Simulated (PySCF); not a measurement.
Compound: C7H10F3N.
Z-matrix (Å and degrees, GFN2-xTB geometry), rows numbered from 1:
```
C 
N   1  1.2490
C   2  1.4420  1  124.56
C   3  1.5316  2  116.71  1    -5.73
C   3  1.5335  2  105.90  1  -128.30
C   3  1.5552  2  105.14  1   117.36
C   6  1.4897  3  112.40  2   -68.77
F   7  1.3506  6  116.09  3   -88.90
C   7  1.3270  6  125.97  3    89.02
F   9  1.3279  7  125.74  6  -178.15
F   9  1.3264  7  123.65  6     3.64
H   1  1.0931  2  126.47  3     0.62
H   1  1.0812  2  117.20  3  -179.55
H   4  1.0867  3  109.57  2   179.76
H   4  1.0872  3  111.76  2    59.87
H   4  1.0881  3  110.08  2   -61.10
H   5  1.0860  3  109.88  2   -51.39
H   5  1.0866  3  110.54  2  -172.30
H   5  1.0869  3  109.70  2    67.65
H   6  1.0904  3  109.17  2   170.93
H   6  1.0899  3  107.82  2    51.56
```

Theory: PBE0/pcSseg-1 in PySCF (dipole) on a GFN2-xTB geometry, gas phase.

Masses are those of the commonest isotopes; rigid-rotor values at the optimised geometry. The values belong to one conformer with, in the numbering `[CH2:1]=[N:2][C:3]([CH3:4])([CH3:5])[CH2:6][C:7]([F:8])=[C:9]([F:10])[F:11]`, C1–N2–C3–C4 -6°, N2–C3–C6–C7 -69°, C3–C6–C7–F8 -89°.

(1) What are A, B and C (cm⁻¹)?

(2) Classify the top.

(3) What does the inertial defect say?

(4) Which types of transition are allowed, and where do some lines up to J = 3 fall?

(5) Estimate the classical rotational partition function at 10 K, 200 K and 500 K.

## Answers

(1) Ia = 311.19, Ib = 631.91, Ic = 739.95 u·Å²; 505379 MHz·u·Å²/I gives 1624, 799.8 and 683.0 MHz, that is A = 0.05417, B = 0.02668, C = 0.02278 cm⁻¹.

(2) An asymmetric top. Ray's parameter κ = (2B − A − C)/(A − C) = -0.752; −1 is the prolate and +1 the oblate limit.

(3) Not planar: Δ = Ic − Ia − Ib = -203.16 u·Å². For a rigid frame Δ = −2 Σ m c², so Σ m c² = 101.58 u·Å² lies off the ab plane: 23.84 from hydrogen and 77.74 from heavier atoms. The atom farthest from that plane is 2.22 Å away.

(4) The dipole components are |μa| = 1.90 D, |μb| = 0.40 D, |μc| = 0.42 D. The squared components, which scale the intensities, stand as 1.00 : 0.05 : 0.05 (a : b : c). Some lines, for components of 0.1 D or more:

```json
{"type": "b", "branch": "Q", "J(Ka,Kc)": "1(1,0) ← 1(0,1)", "MHz": "941", "lower level (cm⁻¹)": "0.049"}
{"type": "b", "branch": "Q", "J(Ka,Kc)": "3(1,2) ← 3(0,3)", "MHz": "1282", "lower level (cm⁻¹)": "0.295"}
{"type": "a", "branch": "R", "J(Ka,Kc)": "1(0,1) ← 0(0,0)", "MHz": "1483", "lower level (cm⁻¹)": "0.000"}
{"type": "b", "branch": "R", "J(Ka,Kc)": "2(0,2) ← 1(1,1)", "MHz": "2130", "lower level (cm⁻¹)": "0.077"}
{"type": "c", "branch": "Q", "J(Ka,Kc)": "3(2,2) ← 3(1,2)", "MHz": "2305", "lower level (cm⁻¹)": "0.338"}
{"type": "b", "branch": "R", "J(Ka,Kc)": "1(1,1) ← 0(0,0)", "MHz": "2307", "lower level (cm⁻¹)": "0.000"}
{"type": "c", "branch": "Q", "J(Ka,Kc)": "2(2,1) ← 2(1,1)", "MHz": "2473", "lower level (cm⁻¹)": "0.184"}
{"type": "b", "branch": "Q", "J(Ka,Kc)": "2(2,0) ← 2(1,1)", "MHz": "2484", "lower level (cm⁻¹)": "0.184"}
{"type": "b", "branch": "Q", "J(Ka,Kc)": "2(2,1) ← 2(1,2)", "MHz": "2823", "lower level (cm⁻¹)": "0.172"}
{"type": "a", "branch": "R", "J(Ka,Kc)": "2(1,2) ← 1(1,1)", "MHz": "2849", "lower level (cm⁻¹)": "0.077"}
{"type": "a", "branch": "R", "J(Ka,Kc)": "2(0,2) ← 1(0,1)", "MHz": "2954", "lower level (cm⁻¹)": "0.049"}
{"type": "a", "branch": "R", "J(Ka,Kc)": "2(1,1) ← 1(1,0)", "MHz": "3082", "lower level (cm⁻¹)": "0.081"}
{"type": "b", "branch": "R", "J(Ka,Kc)": "3(0,3) ← 2(1,2)", "MHz": "3684", "lower level (cm⁻¹)": "0.172"}
{"type": "a", "branch": "R", "J(Ka,Kc)": "3(1,3) ← 2(1,2)", "MHz": "4266", "lower level (cm⁻¹)": "0.172"}
{"type": "b", "branch": "Q", "J(Ka,Kc)": "3(3,0) ← 3(2,1)", "MHz": "4364", "lower level (cm⁻¹)": "0.416"}
{"type": "a", "branch": "R", "J(Ka,Kc)": "3(2,1) ← 2(2,0)", "MHz": "4494", "lower level (cm⁻¹)": "0.267"}
{"type": "b", "branch": "R", "J(Ka,Kc)": "2(2,1) ← 1(1,0)", "MHz": "5555", "lower level (cm⁻¹)": "0.081"}
{"type": "c", "branch": "R", "J(Ka,Kc)": "3(2,1) ← 2(1,1)", "MHz": "6978", "lower level (cm⁻¹)": "0.184"}
{"type": "c", "branch": "R", "J(Ka,Kc)": "3(2,2) ← 2(1,2)", "MHz": "7271", "lower level (cm⁻¹)": "0.172"}
{"type": "b", "branch": "R", "J(Ka,Kc)": "3(2,1) ← 2(1,2)", "MHz": "7328", "lower level (cm⁻¹)": "0.172"}
{"type": "b", "branch": "R", "J(Ka,Kc)": "3(3,1) ← 2(2,0)", "MHz": "8857", "lower level (cm⁻¹)": "0.267"}
{"type": "c", "branch": "R", "J(Ka,Kc)": "3(3,0) ← 2(2,0)", "MHz": "8857", "lower level (cm⁻¹)": "0.267"}
{"type": "c", "branch": "R", "J(Ka,Kc)": "3(3,1) ← 2(2,1)", "MHz": "8868", "lower level (cm⁻¹)": "0.266"}
```

(5) Point group C1, symmetry number σ = 1; q = (√π/σ)·√((kT/h)³/(ABC)), k/h = 20836.6 MHz/K: 5660 at 10 K, 506000 at 200 K, 2000000 at 500 K.

GFN2-xTB frequencies: not computed here. These are rigid-rotor constants of the computed structure; measured ground-state constants (B0) also hold zero-point vibration. A rigid rotor knows nothing of internal rotation, which can split or shift real lines. Quadrupole hyperfine structure (14N) is left out.

Hardware: an x86-64 server with one thread, on a shared host. Cost: 44 s wall. This is the PBE0/pcSseg-1 job that gave the dipole, with the shieldings it also computed.
